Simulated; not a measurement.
Reaction (formal exchange of groups at the In–O bond): `[F][In-]1([Cl])[O]C=CC=[O+]1` + `C#N` → `N#[C][In]([F])[Cl]` + `O=C/C=C\O`

Calculated with an electronic-structure code (gas phase, PBE0-D4/def2-TZVP geometries, no zero-point term in ΔE). CCSD(T)/CBS adds triple-zeta CCSD(T) − MP2 to the extrapolated MP2 energy (def2 sets, frozen cores). This one scheme is used for every species. DFT in def2-TZVPP. HSE06 is defined as in plane-wave codes. def2 core potentials past Kr. For In outer-core shells are correlated without core-valence functions, which leaves a few kJ/mol of doubt a bond. Each species was taken in one conformer, which may not be the lowest.

`[F][In-]1([Cl])[O]C=CC=[O+]1`:

Z-matrix (Å, degrees):
```
In
O 1 2.104
Cl 1 2.296 2 112.6
O 1 2.103 2 89.9 3 -114.5
F 1 1.935 2 106.9 3 137.9
C 2 1.265 1 123.8 3 115.9
C 4 1.265 1 123.8 2 -1.4
C 6 1.391 2 128.4 1 -1.1
H 6 1.096 2 114.7 1 179.0
H 7 1.096 4 114.7 1 -179.0
H 8 1.082 6 117.1 2 -180.0
```

`C#N`:

Z-matrix (Å, degrees):
```
C
N 1 1.146
H 1 1.069 2 180.0
```

`N#[C][In]([F])[Cl]`:

```xyz
5

N     1.542   -1.757   -1.182
C     0.872   -0.965   -0.681
In   -0.351    0.438    0.252
F    -0.409    2.219   -0.474
Cl   -1.654    0.065    2.085
```

`O=C/C=C\O`:

Cartesian coordinates in Å:
```
O -1.542 0.589 -0.613
C -0.904 0.737 0.434
C 0.363 0.123 0.674
C 0.898 -0.666 -0.298
O 0.316 -0.895 -1.444
H -1.326 1.374 1.229
H 0.887 0.279 1.605
H 1.858 -1.164 -0.181
H -0.550 -0.377 -1.408
```

```csv
level,ΔE (kJ/mol),difference from CCSD(T)/CBS
LDA (SPW92),88.2,-30.0
PBE0-D4,100.5,-17.7
HSE06-D4,99.7,-18.5
B2PLYP,105.8,-12.4
PBE-QIDH,105.8,-12.4
r2SCANh,107.9,-10.3
HF/def2-TZVPP,128.0,9.8
CCSD(T)/def2-TZVPP,107.3,-10.9
MP2/CBS(def2),116.6,-1.6
CCSD/CBS(def2),120.3,2.1
CCSD(T)/CBS,118.2,0
```

Largest T1 diagnostic among the species: 0.018.

In def2-TZVPP, CCSD(T) changes the Hartree–Fock value by −20.7 kJ/mol (the triples alone add −2.1 kJ/mol) and MP2 changes it by −22.3 kJ/mol. Leaving LDA and LC-ωPBE aside and taking each functional with its dispersion term where it has one, the values, not all of them listed here, spread over 30.4 kJ/mol, from PBE-D4 to BHLYP-D4. LDA lies +3.1 kJ/mol from PBE without D4.

CCSD(T)/CBS has its own doubt, a few kJ/mol and more with outer-core shells, so smaller differences from it don't rank the levels.

Wall-clock times of runs on species here (3 to 11 atoms): PBE-D4/def2-TZVPP single point (4 runs), 0.35 to 9.5 s each on 2 threads, plus one NVIDIA H100 GPU for one of the runs; HSE06-D4/def2-TZVPP single point (2 runs), 2.2 to 2.6 s each on 2 threads; PBE0-D4/def2-TZVP relaxation (4 runs), 1.3 to 47 s each on 2 threads, plus one NVIDIA H100 GPU for one of the runs; PBE0-D4/def2-TZVP vibrational analysis (4 runs), 3.6 s to 3.9 min each on 2 threads, plus one NVIDIA H100 GPU for one of the runs. The processor was AMD EPYC 7R13 (where recorded). Some hosts and some GPUs were shared, so the times are rough. The program was a development build.
